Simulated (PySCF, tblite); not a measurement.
Isomers of C6H9ClO. Method: GFN2-xTB as coded in tblite; computed harmonic values from a numerical Hessian at the method's own geometry, unscaled. Errors from tens to a few hundred cm⁻¹ against measured bands are possible. One conformer each.

Electronic energies: PBE0/pcSseg-1 single points on the GFN2-xTB geometries (PySCF, gas phase).

```
                    SMILES  electronic energy, lowest = 0 (kJ/mol)
           C=C(Cl)C(=C)OCC                                   120.9
      C=C[C@@H](CC)C(=O)Cl                                    26.5
          CCC1(C(=O)Cl)CC1                                    11.7
         CC(C)/C=C\C(=O)Cl                                     5.7
      C=CC[C@@H](C)C(=O)Cl                                    28.6
         C=C(C(=O)Cl)C(C)C                                    12.3
           C=C(/C=C\Cl)CCO                                   130.3
     CC1(C)C[C@@H]1C(=O)Cl                                     0.0
C[C@@H](O)C1=C[C@@H](Cl)C1                                   121.6
```

How do GFN2-xTB zero-point energies change the relative energies?

| SMILES | ZPE (kJ/mol) | of it from modes above 1550 cm⁻¹ | electronic (kJ/mol) | with ZPE, lowest = 0 (kJ/mol) | lowest mode (cm⁻¹) | rings |
| --- | --- | --- | --- | --- | --- | --- |
| CC1(C)C[C@@H]1C(=O)Cl | 356.7 | 175.3 | 0.0 | 0.0 | 53 | 1 |
| CC(C)/C=C\C(=O)Cl | 354.8 | 184.2 | 5.7 | 3.8 | 10i | 0 |
| CCC1(C(=O)Cl)CC1 | 358.5 | 175.5 | 11.7 | 13.5 | 57 | 1 |
| C=C(C(=O)Cl)C(C)C | 354.7 | 185.0 | 12.3 | 10.3 | 28 | 0 |
| C=C[C@@H](CC)C(=O)Cl | 354.1 | 184.8 | 26.5 | 23.9 | 42 | 0 |
| C=CC[C@@H](C)C(=O)Cl | 353.7 | 184.9 | 28.6 | 25.6 | 28 | 0 |
| C=C(Cl)C(=C)OCC | 350.3 | 184.6 | 120.9 | 114.5 | 29 | 0 |
| C[C@@H](O)C1=C[C@@H](Cl)C1 | 353.9 | 175.3 | 121.6 | 118.8 | 42 | 1 |
| C=C(/C=C\Cl)CCO | 352.7 | 185.4 | 130.3 | 126.3 | 37 | 0 |

The zero-point energies span 8.2 kJ/mol, from `C=C(Cl)C(=C)OCC` to `CCC1(C(=O)Cl)CC1`. Slightly imaginary modes are left out of the zero-point energy: `CC(C)/C=C\C(=O)Cl` 10.2i cm⁻¹. The lowest isomer stays, but the order above it changes.

And how do the electronic energies of GFN2-xTB itself compare?

`CC1(C)C[C@@H]1C(=O)Cl` 0.0; `CC(C)/C=C\C(=O)Cl` 33.5; `CCC1(C(=O)Cl)CC1` 13.4; `C=C(C(=O)Cl)C(C)C` 40.6; `C=C[C@@H](CC)C(=O)Cl` 53.6; `C=CC[C@@H](C)C(=O)Cl` 54.6; `C=C(Cl)C(=C)OCC` 111.5; `C[C@@H](O)C1=C[C@@H](Cl)C1` 117.5; `C=C(/C=C\Cl)CCO` 141.6 kJ/mol, lowest = 0. Against the energies above, taken from the same isomer `CC1(C)C[C@@H]1C(=O)Cl`, the largest difference is 28.3 kJ/mol.

What do entropy and thermal enthalpy add at 298.15 K and 1 bar (rigid rotor, harmonic oscillator, one conformer each)?

```csv
SMILES,point group,symmetry number,S (J/(mol K)),H − H(0) (kJ/mol),ZPE + H − H(0) − TS (kJ/mol)
CC1(C)C[C@@H]1C(=O)Cl,C1,1,389.8,26.17,266.7
CCC1(C(=O)Cl)CC1,C1,1,384.7,25.42,269.2
C=C(C(=O)Cl)C(C)C,C1,1,403.9,27.21,261.5
C=C[C@@H](CC)C(=O)Cl,C1,1,410.2,27.68,259.4
C=CC[C@@H](C)C(=O)Cl,C1,1,411.0,27.68,258.8
C=C(Cl)C(=C)OCC,Cs,1,406.6,27.48,256.6
C[C@@H](O)C1=C[C@@H](Cl)C1,C1,1,396.2,26.30,262.1
C=C(/C=C\Cl)CCO,C1,1,400.1,26.64,260.0
```

Not tabulated: `CC(C)/C=C\C(=O)Cl` (lowest mode only 10i cm⁻¹).

Wall times with 17 atoms in the input, where recorded: PBE0/pcSseg-1 NMR shielding in PySCF (9 runs), 20 to 50 s each. They ran on one thread of various Arm Neoverse processors (where recorded). The times give a sense of scale. Some hosts were shared with other jobs, which can slow a run.
